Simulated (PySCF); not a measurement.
Highest harmonic wavenumber (cm⁻¹) of eight boron compounds: PBE-D3(BJ) beside B3LYP-D3(BJ), computed with PySCF for isolated molecules in the bases named; differences from unrounded values. The eight are the first of their class met in an unordered collection, after screening for sound electronic states; none was chosen by its value. Each level has its own optimised geometry.

```json
[
 {"molecule": "C4H5BFN, SMILES N#C[C@H]1CCB1F", "basis": "def2-SVP", "B3LYP-D3(BJ)": "3141", "PBE-D3(BJ)": "(withheld)", "difference": "(withheld)"},
 {"molecule": "C₄H₇BF₂, SMILES C(/C)(F)=C\\B(F)C", "basis": "def2-SVP", "B3LYP-D3(BJ)": "3173", "PBE-D3(BJ)": "(withheld)", "difference": "(withheld)"},
 {"molecule": "C4H6BFO, SMILES FB1C(=O)CCC1", "basis": "def2-SVP", "B3LYP-D3(BJ)": "3105", "PBE-D3(BJ)": "3046", "difference": "-59"},
 {"molecule": "B(AsH2)2(H) (As2BH5), SMILES [AsH2]B[AsH2]", "basis": "def2-SVP", "B3LYP-D3(BJ)": "2627", "PBE-D3(BJ)": "(withheld)", "difference": "(withheld)"},
 {"molecule": "B(F)(vinyl)(NH2) (C2H5BFN), SMILES C=CB(N)F", "basis": "def2-SVP", "B3LYP-D3(BJ)": "3710", "PBE-D3(BJ)": "3640", "difference": "-71"},
 {"molecule": "C2H7BFN, SMILES CNB(C)F", "basis": "def2-SVP", "B3LYP-D3(BJ)": "3618", "PBE-D3(BJ)": "3541", "difference": "-77"},
 {"molecule": "B(H)(SMe)2 (C2H7BS2), SMILES B(SC)SC", "basis": "def2-SVP", "B3LYP-D3(BJ)": "3163", "PBE-D3(BJ)": "3106", "difference": "-57"},
 {"molecule": "C4H9B, SMILES C=CB(C)C", "basis": "def2-SVP", "B3LYP-D3(BJ)": "3207", "PBE-D3(BJ)": "3139", "difference": "-68"}
]
```

Task: What belongs in the gaps? (The exact figures need the calculation; the answer reports its results.)

Result: 
- B(AsH2)2(H) (As2BH5), SMILES [AsH2]B[AsH2], PBE-D3(BJ): 2566
- B(AsH2)2(H) (As2BH5), SMILES [AsH2]B[AsH2], difference: -60
- C₄H₇BF₂, SMILES C(/C)(F)=C\B(F)C, PBE-D3(BJ): 3112
- C₄H₇BF₂, SMILES C(/C)(F)=C\B(F)C, difference: -62
- C4H5BFN, SMILES N#C[C@H]1CCB1F, PBE-D3(BJ): 3082
- C4H5BFN, SMILES N#C[C@H]1CCB1F, difference: -59

PBE-D3(BJ) lies below B3LYP-D3(BJ) in 8 and above it in 0 of the eight; the mean signed difference is -64 and the largest -77 cm⁻¹.
